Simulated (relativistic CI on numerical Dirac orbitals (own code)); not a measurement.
Electric-dipole lines of Pa54+

These numbers are calculated, not measured: Dirac-Coulomb-Breit CI, KLI orbitals optimised for each configuration, QED by a radiative potential, unscaled Slater integrals (own radial code, finite nucleus).

Configurations in the expansion (outside the closed core [Ar] 3d10): 4s²4p⁶4d, 4s²4p⁶4f, 4s²4p⁵4d², 4s²4p⁵4d4f, 4s4p⁶4d², 4s4p⁶4d4f, 4s²4p⁶5s, 4s²4p⁶5p, 4p⁶4d³, 4p⁵4d⁴, 4p⁵4d³4f, 4s4p⁶4f², 4s4p⁵4f³, 4p⁶4f³. Double excitations out of closed p, d and f shells are left out; levels of such configurations are missing from the list, as are those of other unlisted configurations, and high levels can miss mixing partners.

| λ vac (Å) | Lower | Upper | A (s⁻¹) | gf | Branching (%) |
| --- | --- | --- | --- | --- | --- |
| 23.118 | 4s²4p⁶4d ²D3/2 [1] | 4s²4p⁵4d² ²D°3/2 [39] | 1.23e+13 | 3.95e+00 | 99.8 |
| 23.313 | 4s²4p⁶4d ²D5/2 [2] | 4s²4p⁵4d² ²P°3/2 [75] | 7.86e+12 | 2.56e+00 | 99.9 |
| 23.418 | 4s²4p⁶4d ²D5/2 [2] | 4s²4p⁵4d² ²F°7/2 [74] | 7.77e+12 | 5.11e+00 | 100.0 |
| 23.506 | 4s²4p⁶4d ²D5/2 [2] | 4s²4p⁵4d² ²D°5/2 [73] | 8.47e+12 | 4.21e+00 | 100.0 |
| 24.604 | 4s²4p⁶4d ²D3/2 [1] | 4s²4p⁵4d² ⁴G°5/2 [34] | 2.29e+12 | 1.25e+00 | 99.9 |
| 27.281 | 4s²4p⁵4d² ²H°11/2 [13] | 4s4p⁶4d² ²G9/2 [130] | 3.41e+12 | 3.80e+00 | 52.4 |
| 27.283 | 4s²4p⁵4d² ²G°7/2 [6] | 4s4p⁶4d² ⁴F5/2 [125] | 3.96e+12 | 2.65e+00 | 57.0 |
| 27.442 | 4s²4p⁵4d² ⁴G°9/2 [9] | 4s4p⁶4d² ⁴F7/2 [127] | 3.48e+12 | 3.14e+00 | 51.0 |
| 36.332 | 4s²4p⁶4d ²D3/2 [1] | 4s²4p⁶4f ²F°5/2 [27] | 3.33e+12 | 3.95e+00 | 99.9 |
| 37.671 | 4s²4p⁵4d² ²G°7/2 [6] | 4s²4p⁵4d4f ²H9/2 [48] | 1.44e+12 | 3.06e+00 | 95.0 |
| 38.089 | 4s²4p⁵4d² ²H°11/2 [13] | 4s²4p⁵4d4f ⁴H13/2 [87] | 1.41e+12 | 4.28e+00 | 96.0 |
| 38.162 | 4s²4p⁵4d² ⁴G°9/2 [9] | 4s²4p⁵4d4f ²H11/2 [79] | 9.31e+11 | 2.44e+00 | 81.0 |
| 39.255 | 4s²4p⁶4d ²D3/2 [1] | 4s²4p⁵4d² ²P°1/2 [22] | 2.34e+12 | 1.08e+00 | 100.0 |
| 39.387 | 4s²4p⁶4d ²D5/2 [2] | 4s²4p⁵4d² ²D°5/2 [33] | 2.65e+12 | 3.69e+00 | 100.0 |
| 39.713 | 4s²4p⁶4d ²D5/2 [2] | 4s²4p⁵4d² ²P°3/2 [32] | 1.97e+12 | 1.86e+00 | 99.9 |
| 40.367 | 4s²4p⁶4d ²D3/2 [1] | 4s²4p⁵4d² ²D°3/2 [21] | 1.79e+12 | 1.75e+00 | 99.8 |
| 40.445 | 4s²4p⁶4d ²D5/2 [2] | 4s²4p⁶4f ²F°7/2 [31] | 1.71e+12 | 3.36e+00 | 100.0 |
| 41.958 | 4s²4p⁵4d² ⁴G°11/2 [24] | 4s²4p⁵4d4f ²I13/2 [108] | 1.29e+12 | 4.76e+00 | 86.4 |
| 41.980 | 4s²4p⁶4f ²F°5/2 [27] | 4s²4p⁵4d4f ²G7/2 [116] | 2.52e+12 | 5.32e+00 | 97.1 |
| 43.268 | 4s²4p⁶4f ²F°7/2 [31] | 4s²4p⁵4d4f ²G9/2 [121] | 1.98e+12 | 5.55e+00 | 83.4 |

Terms are leading LS components. Brackets give the number of a level in order of energy, since labels repeat. The list gives strong lines, with weight on those to low levels, without lines whose two gauges differ by over a factor of 2.5, among the lowest 200 of 2140 levels, so that lines to higher ones, which can be the strongest, are missing. Levels whose partners in the same complex of configurations lie outside the list can be far off, and so can their lines. Rates are taken at the computed energies, electric ones in the length gauge.

At this charge energies of transitions that change n are usually good to better than 1 %, and those within a shell (Δn = 0) to a few per cent.

LS names give the leading component of a level, which can be under half, so a name can repeat, a term be missing and a line seem to break the LS rules.

Cost: the calculation behind this needed 1.5 s on one thread of Arm Neoverse V2. The host was shared, so the time is rough.
